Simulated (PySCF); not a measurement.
C4H8BN, SMILES CC1=CCB1N.

The structure is a stationary point at B3LYP-D3(BJ)/def2-SVP. The structure was generated by enumeration, and PubChem lists no compound with its InChIKey, so it may never have been made. Other conformers were not sampled.

Two levels are set side by side: PBE/def2-TZVP (PySCF) and M06-2X/def2-TZVP (PySCF). Same geometry, gas phase. Differences are taken from unrounded values.

```csv
quantity,M06-2X,PBE,PBE minus M06-2X
orbital gap (eV),8.82,4.65,-4.17
highest occupied level (eV),-8.01,-5.73,2.28
lowest empty level (eV),0.81,-1.08,-1.89
dipole moment (D),1.51,1.66,0.15
mean polarisability (bohr³),67.6,71.2,3.6
```

Without exact exchange PBE keeps part of each electron's self-repulsion, which lifts occupied levels and narrows the gap. PBE's more diffuse valence density responds more strongly to a field. Differences between two approximate levels are no errors against the true value.

Rough cost on one machine, each run with all the roots and properties that it gave: M06-2X against PBE about 4 times.
